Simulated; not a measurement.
At II, configuration [Xe] 4f14 5d9 6s2 6p4 5f1 (not the ground configuration). Method: scalar-relativistic Kohn-Sham, SOGGA, spin-unpolarised, spherical densities, point nucleus; computed with a radial shooting solver on a logarithmic mesh with Libxc functionals.

Normalised radial functions P(r) = r R(r), r in bohr:

```
   r/bohr * 5s (the largest magnitude, 1.3, reaches the edge; | marks zero)
  0.00191                             |  *
 0.003187                             |   *
 0.005276                             |    *
 0.008734                             |    *
  0.01446                             | *
  0.02393                         *   |
  0.03993                     *       |
   0.0661                           * |
   0.1094                             |          *
   0.1811                             |*
   0.2998             *               |
   0.5003                             |           *
   0.8281                             |                          *
    1.371                             |       *
    2.269                             *
    3.756                             *
    6.218                             *
    10.38                             *
    17.17                             *
```

5s: eigenvalue -206.78 eV, 4 radial nodes at r = 0.0176, 0.0716, 0.185, 0.425 bohr, <r> = 0.786 bohr, 90 % of the charge inside 1.11 bohr.

Time and hardware: the calculation behind this took 0.21 s on one thread of AMD EPYC 7R43. The host was shared with other jobs.
